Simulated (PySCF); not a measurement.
Ionisation energy of Cf⁹⁴⁺ by level of theory

Cf⁹⁴⁺ [He] 2s2 → Cf⁹⁵⁺ [He] 2s1 [2s1/2^1, M_J = 1/2], as a difference of total energies. All numbers are calculated (PySCF 2.14, the two-component X2C-1e Hamiltonian, in an even-tempered Gaussian basis (16 s from 100 bohr⁻², ratio 2.4; 14 p from 130 bohr⁻², ratio 2.4; 5 d from 410 bohr⁻², ratio 2.6; 4 f from 620 bohr⁻², ratio 2.6)). Correlated levels: nothing frozen; the 26 highest virtual spinors dropped. "Screened" scales the spin-orbit matrix elements by Boettger's factors to mimic the two-electron term; Breit and QED terms are absent.

| method | ionisation energy (eV) |
| --- | --- |
| GMP2 (spin-free) | 38011.0 |
| GHF (screened spin-orbit) | 38007.5 |
| GMP2 (screened spin-orbit) | 38014.4 |

How much does correlation contribute at GMP2 (screened spin-orbit)?

38014.4 − (38007.5) = 6.9 eV, measured against GHF (screened spin-orbit).

For this ion Breit and QED terms and the two-electron picture change, all absent here, outweigh the correlation shift from GHF to GMP2.

For comparison: 37900 ± 400 eV (theoretical estimate listed by NIST; NIST Atomic Spectra Database, ionization energies).
